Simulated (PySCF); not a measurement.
Job file and geometry (Å, from GFN2-xTB) of an NMR shielding run on `C#C[C@@H]1COC[C@H](F)[SiH2]1`, C$_{6}$H$_{9}$FOSi, GIAO PBE0/pcSseg-1 NMR shielding, non-relativistic, gas phase (PySCF); density fitting, a coarse starting grid and PySCF grid level 2 are the driver's defaults:

```
$ OMP_NUM_THREADS=1 python probes_run.py task.json out

{"job": {"kind": "nmr", "xc": "PBE0", "basis": "pcSseg-1"}, "charge": 0, "multiplicity": 1}
C      3.406931    -0.581654     0.564379
C      2.258038    -0.667363     0.238046
C      0.870509    -0.726052    -0.153878
C      0.579629     0.337819    -1.230290
O     -0.760562     0.347042    -1.662694
C     -1.673227     0.905163    -0.752994
C     -1.947471    -0.022245     0.435684
F     -2.816361     0.623524     1.306522
Si    -0.309309    -0.468752     1.334717
H      4.416539    -0.525224     0.843176
H      0.682431    -1.709785    -0.599103
H      0.866215     1.331054    -0.853649
H      1.167637     0.128341    -2.128782
H     -2.591690     1.080931    -1.320691
H     -1.307021     1.872142    -0.376117
H     -2.489036    -0.907400     0.083811
H     -0.462385    -1.693154     2.118746
H      0.100373     0.681931     2.141458
```

Task: What does the program print?

Result: 
```
coarse grid: 15896 points
cycle   1  E = -697.7252218760  dE =  1.211e+00  |g| = 6.942e-01  |ddm| = 3.976e+00
cycle   2  E = -697.6670978838  dE =  5.812e-02  |g| = 9.296e-01  |ddm| = 1.626e+00
cycle   3  E = -697.8119086577  dE = -1.448e-01  |g| = 1.183e-01  |ddm| = 1.014e+00
cycle   4  E = -697.8141676406  dE = -2.259e-03  |g| = 5.691e-02  |ddm| = 1.458e-01
cycle   5  E = -697.8148140868  dE = -6.464e-04  |g| = 2.556e-02  |ddm| = 5.709e-02
cycle   6  E = -697.8149687921  dE = -1.547e-04  |g| = 4.350e-03  |ddm| = 2.149e-02
cycle   7  E = -697.8149731451  dE = -4.353e-06  |g| = 1.121e-03  |ddm| = 4.326e-03
final grid: 150336 points
cycle   8  E = -697.8878789371  dE = -3.859e-05  |g| = 1.263e-02  |ddm| = 4.181e-02
cycle   9  E = -697.8878429763  dE =  3.596e-05  |g| = 1.904e-02  |ddm| = 2.796e-02
cycle  10  E = -697.8879090517  dE = -6.608e-05  |g| = 1.705e-03  |ddm| = 1.785e-02
cycle  11  E = -697.8879096211  dE = -5.694e-07  |g| = 6.754e-04  |ddm| = 1.805e-03
cycle  12  E = -697.8879097230  dE = -1.019e-07  |g| = 2.101e-04  |ddm| = 5.982e-04
cycle  13  E = -697.8879097334  dE = -1.044e-08  |g| = 4.085e-05  |ddm| = 2.201e-04
cycle  14  E = -697.8879097338  dE = -3.492e-10  |g| = 1.542e-05  |ddm| = 5.942e-05
converged SCF energy = -697.8879097338

GIAO shielding tensors (ppm)
atom      isotropic    diamagn.    paramagn.     s11        s22        s33       span
  0 C      110.291     257.339    -147.049     35.192     44.538    251.142    215.949
  1 C      101.780     259.271    -157.491      0.158      7.943    297.240    297.082
  2 C      169.815     251.188     -81.373    146.577    173.468    189.401     42.824
  3 C      110.575     244.390    -133.815     78.645     92.481    160.599     81.954
  4 O      286.950     395.653    -108.703    250.722    289.618    320.511     69.789
  5 C      111.600     245.334    -133.733     81.454     93.447    159.899     78.444
  6 C      103.626     250.976    -147.350     60.923     76.876    173.080    112.157
  7 F      434.777     470.402     -35.625    403.758    426.382    474.190     70.433
  8 Si     393.767     879.024    -485.258    357.427    408.548    415.325     57.899
  9 H       30.199      33.914      -3.715     24.898     24.956     40.744     15.846
 10 H       29.490      29.284       0.206     25.170     28.887     34.414      9.244
 11 H       28.347      30.148      -1.801     24.122     29.074     31.845      7.723
 12 H       27.167      28.946      -1.779     22.161     27.821     31.519      9.358
 13 H       27.073      27.861      -0.788     22.970     26.377     31.873      8.903
 14 H       28.215      29.796      -1.582     25.098     27.775     31.772      6.674
 15 H       26.926      30.124      -3.199     24.011     28.026     28.739      4.727
 16 H       27.224      28.095      -0.871     23.841     25.074     32.757      8.916
 17 H       27.565      28.442      -0.877     24.829     26.153     31.713      6.883
```

Task: Turn these shieldings into chemical shifts. Shifts are taken against calculated references (same method and geometry level): ¹³C (σref 186.93) and ²⁹Si (σref 349.16) and ¹H (σref 31.72) vs TMS; ¹⁷O (σref 336.08) vs H2O; ¹⁹F (σref 170.95) vs CFCl3.

Result: Averaging equivalent atoms: C 1: 85.1; C 6: 83.3; C 0: 76.6; C 3: 76.4; C 5: 75.3; C 2: 17.1; O 4: 49.1; F 7: -263.8; Si 8: -44.6; H 15: 4.79; H 13: 4.64; H 12: 4.55; H 16: 4.49; H 17: 4.15; H 14: 3.50; H 11: 3.37; H 10: 2.23; H 9: 1.52 ppm. Unscaled 19F shifts against computed CFCl3 carry errors that often reach 10 to 50 ppm. Experimental scales use liquid or dissolved standards, which lie at an offset from isolated H2O (liquid H2O: subtract about 36 ppm).

Size and cost of the density-fitted run: 205 basis functions, 110 s wall time on 1 thread of an Intel Xeon, shared host; peak memory 0.93 GiB.
